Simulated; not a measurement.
Values are calculated unless marked as measured or tabulated.
Species: the radium ion Ra53+. Configuration: [Ar] 3d10 4s2 4p5.

Level of theory: Dirac Kohn-Sham, LB94 model potential, spin-unpolarised, spherical densities, finite nucleus; open shells fill j = l - 1/2 first; Fermi nuclear charge, rms radius 5.7211 fm (a radial shooting solver on a logarithmic mesh with Libxc functionals).

Energy parts (hartree):
part                   energy
kinetic            27870.4661
electron-nucleus  -54697.6304
Hartree             4245.7035
(The LB94 potential has no energy functional, so no total or exchange-correlation energy is given.)

Orbitals (lengths in bohr, moments of r in powers of bohr; <r^-3> diverges for s and p1/2; r(90%) holds 90 % of the orbital's charge):
[
 {"orbital": "1s1/2", "occ.": "2", "eigenvalue (hartree)": "-3937.415", "r(90%)": "0.0268", "<r^-3>": "-", "small-component weight": "1.15e-01"},
 {"orbital": "2s1/2", "occ.": "2", "eigenvalue (hartree)": "-810.8083", "r(90%)": "0.0950", "<r^-3>": "-", "small-component weight": "2.69e-02"},
 {"orbital": "2p1/2", "occ.": "2", "eigenvalue (hartree)": "-785.9746", "r(90%)": "0.0826", "<r^-3>": "-", "small-component weight": "2.71e-02"},
 {"orbital": "2p3/2", "occ.": "4", "eigenvalue (hartree)": "-671.9119", "r(90%)": "0.0953", "<r^-3>": "30330", "small-component weight": "2.33e-02"},
 {"orbital": "3s1/2", "occ.": "2", "eigenvalue (hartree)": "-277.3267", "r(90%)": "0.228", "<r^-3>": "-", "small-component weight": "9.41e-03"},
 {"orbital": "3p1/2", "occ.": "2", "eigenvalue (hartree)": "-266.1219", "r(90%)": "0.219", "<r^-3>": "-", "small-component weight": "9.38e-03"},
 {"orbital": "3p3/2", "occ.": "4", "eigenvalue (hartree)": "-239.3412", "r(90%)": "0.242", "<r^-3>": "7650", "small-component weight": "8.32e-03"},
 {"orbital": "3d3/2", "occ.": "4", "eigenvalue (hartree)": "-221.4865", "r(90%)": "0.216", "<r^-3>": "1361", "small-component weight": "8.18e-03"},
 {"orbital": "3d5/2", "occ.": "6", "eigenvalue (hartree)": "-215.8471", "r(90%)": "0.222", "<r^-3>": "1074", "small-component weight": "7.91e-03"},
 {"orbital": "4s1/2", "occ.": "2", "eigenvalue (hartree)": "-132.6944", "r(90%)": "0.440", "<r^-3>": "-", "small-component weight": "4.20e-03"},
 {"orbital": "4p1/2", "occ.": "2", "eigenvalue (hartree)": "-127.7841", "r(90%)": "0.437", "<r^-3>": "-", "small-component weight": "4.15e-03"},
 {"orbital": "4p3/2", "occ.": "3", "eigenvalue (hartree)": "-118.7777", "r(90%)": "0.469", "<r^-3>": "2656", "small-component weight": "3.79e-03"}
]

The highest occupied level is 4p3/2 at -3232.1 eV. The density falls to 0.001 e/bohr^3 at r = 0.83 bohr. Summed over all electrons, <r^2> = 1.292 bohr^2, which gives a Langevin (diamagnetic) susceptibility term of -1.02 x 10^-6 cm^3/mol. For comparison, the ionisation energy in NIST's Atomic Spectra Database is 3224 eV (theoretical). In exact Kohn-Sham theory the highest level is minus the ionisation energy, but local and semilocal functionals leave it too shallow, through self-interaction and a potential that decays too fast; potentials with the right tail come closer. The electron density at the nucleus is 4.444e+06 e/bohr^3.

Beside tabulated values, note that spin-unpolarised runs miss the spin-polarisation part of the exchange energy of open shells.

The calculation behind this took 0.1 s of wall time on one thread (processor not recorded).
